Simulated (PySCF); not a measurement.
The vertical singlet excitations below were computed for one of the candidates. Method: PySCF 2.14.0, density-fitted response routines, TDDFT PBE0/def2-SVPD, vertical, gas phase, core orbitals frozen in the response. Geometries: GFN2-xTB, one conformer each.

| state | E (eV) | λ (nm) | f |
| --- | --- | --- | --- |
| S1 | 5.31 | 233.3 | 0.017 |
| S2 | 6.01 | 206.1 | 0.049 |
| S3 | 6.58 | 188.3 | 0.0016 |
| S4 | 6.83 | 181.5 | 0.404 |
| S5 | 6.90 | 179.7 | 0.062 |
| S6 | 6.94 | 178.6 | 0.697 |

Task: Which structure fits?
A. `FC(F)(F)[C@@H]1C[C@H]1[SiH3]`
B. `Cc1ccc(C)c(F)c1`
C. `CC(C)(C)C(C)(F)F`

Result: B. Its S1, at 5.31 eV, is the lowest among the candidates; the nearest of the others has S1 at 8.01 eV. S1 is HOMO→LUMO (65%), HOMO-1→LUMO+1 (28%). Löwdin shares by element: HOMO carbon 68% or more (atoms not listed hold the other 31%); LUMO carbon 67% or more (atoms not listed hold the other 33%). At the same level the other candidates give, for their lowest levels:
- `FC(F)(F)[C@@H]1C[C@H]1[SiH3]`: 8.01 eV (f 0.029); 8.15 eV (f 0.006); 8.58 eV (f 0.042); 8.65 eV (f 0.005); 8.72 eV (f 0.018); T1 7.58 eV; HOMO -8.91, LUMO 0.28 eV
- `CC(C)(C)C(C)(F)F`: 8.53 eV (f 0.007); 9.06 eV (f 0.055); 9.09 eV (f 0.058); 9.32 eV (f 0.120); 9.50 eV (f 0.006); T1 8.42 eV; HOMO -8.96, LUMO 0.61 eV
Triplets come from the Tamm–Dancoff approximation.

Time and hardware: 3 timed runs behind this (TDDFT PBE0/def2-SVPD; inputs of 15 to 20 atoms) took 74 s to 1.8 min of wall time each, on one thread of Arm Neoverse N1 or Intel Xeon at 2.5 GHz (where recorded). Some hosts were shared with other jobs.
